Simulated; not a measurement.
Problem. Neutral seaborgium: order these configurations by energy. Calculated with a radial shooting solver on a logarithmic mesh with Libxc functionals: scalar-relativistic Kohn-Sham, r2SCAN, spin-polarised, spherical densities, finite nucleus; meta-GGA in the generalised Kohn-Sham scheme; Fermi nuclear charge, rms radius of each element as measured or else 0.836 A^(1/3) + 0.57 fm. Open shells are filled with parallel spins first. [Rn] 5f14 6d3 7s2 7p1; [Rn] 5f14 6d4 7s1 7p1; [Rn] 5f14 6d4 7s2; [Rn] 5f14 6d5 7s1.

Solution. From the lowest, in eV above it: [Rn] 5f14 6d4 7s2 0.000; [Rn] 5f14 6d5 7s1 0.127; [Rn] 5f14 6d4 7s1 7p1 3.582; [Rn] 5f14 6d3 7s2 7p1 4.018.

Run times: 4 timed runs behind this needed 0.3 to 3 s of wall time each, on one thread (processor not recorded).
